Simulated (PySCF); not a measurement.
A survey of 33S NMR shifts

PySCF 2.14 calculation with geometry: GFN2-xTB and PBE0/pcSseg-1 with gauge-including orbitals; no solvent model, rapidly exchanging positions averaged, no relativistic terms, one conformer.

Shieldings were converted by a linear fit to measured shifts: 33S (scatter 33.3 ppm rms vs sulfate, solution or neat liquid). Occasional misses reach two or three times the rms, and more in compound classes unlike the fitted ones.

(1) Give the 33S shifts of `O=C(O)CO[SiH2]S[SiH3]`, `O=COC[Si@H](O)[SiH2]S`.

(2) Match the shifts -387, -492, -593 ppm to `O=C(O)C[Si@H](O)[SiH2]S`, `C#C[Si@H](CSC)[SiH2]F`, `CS[Si@@H]1[SiH2]C(F)=C1C`.

Results:

(1) 
```csv
compound,environment,δ (ppm)
O=C(O)CO[SiH2]S[SiH3],sulfur bonded to 2 Si,-604
O=COC[Si@H](O)[SiH2]S,"sulfur bonded to Si, H",-590
```

(2) -387: C#C[Si@H](CSC)[SiH2]F (sulfide sulfur); -492: CS[Si@@H]1[SiH2]C(F)=C1C (sulfur bonded to C, Si); -593: O=C(O)C[Si@H](O)[SiH2]S (sulfur bonded to Si, H).

Time and hardware: 5 timed runs behind this (PBE0/pcSseg-1 NMR shielding; inputs of 16 to 17 atoms) took 42 to 77 s of wall time each (median 63 s), on one thread of various Arm Neoverse processors. The hosts were shared with other jobs, which can slow a run.
